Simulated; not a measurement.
PBE against PBE0 for CH10Si4 (SMILES [SiH3][Si@@H]1C[SiH2][SiH2]1), multiplicity 1. Each level is taken at its own relaxed geometries (where no basis is named, def2-TZVP; DFT functionals carry a dispersion term only where D3 is named).

The structure compared is the lowest at PBE0 among those that both levels reach and that pass the checks made (modes over 15 cm⁻¹, clear bonding, no singlet with degenerate open orbitals and, where defined, T1 under 0.022 for singlets or 0.03 for open shells and <S²> within 0.1 of the pure value). Its geometry at PBE0:

```xyz
15

Si     1.8793     0.0216    -1.5344
Si    -0.0703     0.9026    -0.5830
C     -0.0034     0.9158     1.3231
Si    -0.7357    -0.8110     1.6155
Si    -1.7835    -0.7101    -0.4864
H      2.1432    -1.3428    -1.0007
H      1.7274    -0.0711    -3.0119
H      3.0614     0.8760    -1.2320
H     -0.3511     2.2336    -1.1981
H     -0.7139     1.6663     1.6863
H      0.9663     1.1180     1.7803
H     -1.5304    -0.9629     2.8662
H      0.3421    -1.8393     1.6178
H     -1.7823    -1.8801    -1.4033
H     -3.1493    -0.1165    -0.4394
```
Charge 0, spin multiplicity 1.

| quantity | PBE | PBE0 | PBE − PBE0 |
|---|---|---|---|
| mean C–H bond (Å) | 1.100 | 1.093 | +0.007 |
| mean C–Si bond (Å) | 1.916 | 1.903 | +0.013 |
| mean Si–H bond (Å) | 1.499 | 1.489 | +0.010 |
| mean Si–Si bond (Å) | 2.359 | 2.349 | +0.010 |
| highest mode (cm⁻¹) | 3053 | 3136 | -83 |
| harmonic zero-point energy (kcal/mol) | 57.46 | 59.36 | -1.90 |

The ab initio and DFT runs are restricted. Only some starts were tried; other isomers or loose complexes may lie lower. Modes are matched by rank, not by symmetry. 

PBE0 is itself an approximate functional, so these are differences between two approximations. Differences are taken before rounding.
Bonds are judged by distance (1.2 times the sum of covalent radii, 1.32 for bridging hydrogen, 1.5 where pieces are held stiffly; atoms across a flat four-ring of two O, N, S or halogen bridges, and doubly bridged s-block atoms, are not joined).
